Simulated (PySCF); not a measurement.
# Finite-field polarisability of Al+ (aluminium, charge +1)

[Ne] 3s2, closed-shell 1S. All numbers are calculated (PySCF 2.14, no relativity, point nucleus, in dyall-av2z). Frozen: [Ne]. Energy changes in a uniform field (μhartree):

```
axis  F (au)        HF       MP2      CCSD   CCSD(T)
   x  0.0028  -102.977   -98.416   -96.347   -96.347
   x  0.0056  -412.010  -393.760  -385.467  -385.467
```

Q: Derive α along x at CCSD(T) from the two fields.

A: With ΔE = −αF²/2 − γF⁴/24, α = −(16 ΔE(F) − ΔE(2F))/(6F²) = 24.58 bohr³.

Q: And the mean polarisability at each level?

A: HF 26.27, MP2 25.10, CCSD 24.58, CCSD(T) 24.58 bohr³.

A double-zeta set is small for polarisabilities.
